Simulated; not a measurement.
Results of a calculation; reference values are marked as such.
Pa42+, 49 electrons, occupied as [Kr] 4d10 4f3. Code: a radial shooting solver on a logarithmic mesh with Libxc functionals. Model: scalar-relativistic Kohn-Sham, LDA (Slater exchange, VWN5 correlation), spin-polarised, spherical densities, finite nucleus; open shells are filled with parallel spins first (spin-orbit coupling, left out, can overturn this in heavy ions); Fermi nuclear charge, rms radius 5.6995 fm.

Normalised radial functions P(r) = r R(r), r in bohr:

r         4d down  4f down    5s up
0.001351   0.0001   0.0000   0.2250
0.001523   0.0002   0.0000   0.2412
0.001731   0.0003   0.0000   0.2591
0.001967   0.0004   0.0000   0.2772
0.002236   0.0005   0.0000   0.2954
0.002541   0.0007   0.0000   0.3131
0.002888   0.0010   0.0000   0.3300
0.003283   0.0014   0.0000   0.3455
0.003731   0.0020   0.0000   0.3587
0.00424    0.0028   0.0000   0.3688
0.004819   0.0039   0.0000   0.3747
0.005477   0.0055   0.0000   0.3753
0.006225   0.0076   0.0001   0.3691
0.007075   0.0106   0.0001   0.3547
0.008042   0.0148   0.0002   0.3305
0.00914    0.0205   0.0003   0.2950
0.01039    0.0283   0.0005   0.2470
0.01171    0.0382   0.0008   0.1897
0.01331    0.0524   0.0012   0.1152
0.01513    0.0715   0.0019   0.0274
0.0172     0.0969   0.0030  -0.0719
0.01954    0.1303   0.0047  -0.1791
0.02221    0.1737   0.0074  -0.2887
0.02525    0.2293   0.0114  -0.3929
0.02869    0.2991   0.0175  -0.4816
0.03261    0.3851   0.0267  -0.5429
0.03706    0.4883   0.0402  -0.5640
0.04212    0.6082   0.0599  -0.5328
0.04788    0.7419   0.0883  -0.4405
0.05441    0.8835   0.1284  -0.2842
0.06185    1.0223   0.1839  -0.0710
0.07029    1.1431   0.2591   0.1797
0.07989    1.2255   0.3583   0.4353
0.09007    1.2465   0.4767   0.6396
0.1024     1.1850   0.6324   0.7719
0.1164     1.0158   0.8183   0.7707
0.1322     0.7263   1.0302   0.6072
0.1503     0.3202   1.2582   0.2857
0.1708    -0.1779   1.4859  -0.1467
0.1942    -0.7200   1.6909  -0.5992
0.2207    -1.2393   1.8470  -0.9521
0.2508    -1.6617   1.9283  -1.0873
0.285     -1.9221   1.9150  -0.9282
0.324     -1.9832   1.7994  -0.4754
0.3682    -1.8471   1.5898   0.1792
0.4185    -1.5566   1.3112   0.8717
0.4756    -1.1829   1.0003   1.4178
0.5406    -0.8045   0.6981   1.6801
0.6144    -0.4844   0.4401   1.6216
0.6927    -0.2663   0.2569   1.3396
0.7873    -0.1215   0.1273   0.9299
0.8948    -0.0468   0.0542   0.5444
1.017     -0.0149   0.0194   0.2659
1.156     -0.0038   0.0057   0.1066
1.314     -0.0008   0.0013   0.0344
1.493     -0.0001   0.0002   0.0087
1.697     0.0000   0.0000   0.0017

4d down: eigenvalue -2256.2 eV, 1 radial node at r = 0.164 bohr, <r> = 0.330 bohr, 90 % of the charge inside 0.483 bohr. 4f down (empty): eigenvalue -1932.7 eV, 0 radial nodes, <r> = 0.308 bohr, 90 % of the charge inside 0.461 bohr. 5s up (empty): eigenvalue -1581.2 eV, 4 radial nodes at r = 0.0157, 0.0642, 0.164, 0.356 bohr, <r> = 0.554 bohr, 90 % of the charge inside 0.769 bohr.

Run time: the calculation behind this took 0.21 s on one thread (processor not recorded).
